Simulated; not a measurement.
The numbers below are computed, except where a source is named.
Species: Lv XV. Configuration: [Rn] 5f(5/2: 5, 7/2: 8) 6d(3/2: 3, 5/2: 0) (not the ground configuration). Level of theory: Dirac Kohn-Sham, BLYP, spin-unpolarised, spherical densities, finite nucleus; Fermi nuclear charge, rms radius 6.12 fm (estimated from 0.836 A^(1/3) + 0.57 fm) (a radial shooting solver on a logarithmic mesh with Libxc functionals).

Spin-orbit splittings of the eigenvalues, e(l+1/2) - e(l-1/2), with zeta = 2 splitting/(2l+1) and mean radii in bohr:

shell,occ.,splitting (eV),zeta (eV),<r> j=l-1/2,<r> j=l+1/2
2p,6,13320,8881,0.02864,0.04280
3p,6,3242,2161,0.09191,0.1172
3d,10,526.7,210.7,0.09962,0.1063
4p,6,935.3,623.5,0.2095,0.2551
4d,10,144.7,57.88,0.2460,0.2578
4f,14,43.11,12.32,0.2366,0.2420
5p,6,276.9,184.6,0.4260,0.5123
5d,10,38.50,15.40,0.5357,0.5598
5f,13,8.979,2.565,0.6189,0.6319
6p,6,71.82,47.88,0.8580,1.026
6d,3,8.868,3.547,1.147,1.191

Time and hardware: the run behind this needed 0.18 s on one thread (processor not recorded).
